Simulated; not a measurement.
The gradient vanishes at this geometry of BiH3.

```xyz
4

Bi    -0.1521    -0.7550     0.0000
H     -0.6651     0.3959     1.2647
H     -0.6651     0.3959    -1.2647
H      1.4823    -0.0368     0.0000
```
Charge 0, spin multiplicity 1.

Question: Is this stationary point a minimum or a saddle point for frozen-core CCSD(T)/def2-TZVP with def2 ECPs, restricted as run? Give the evidence from the Hessian.

Answer: Minimum. Vibrational wavenumbers (cm⁻¹): 757, 777, 777, 1822, 1836, 1836.  Frozen orbitals beyond the core potentials: 4. Spin–orbit coupling is left out, which matters for heavy atoms.
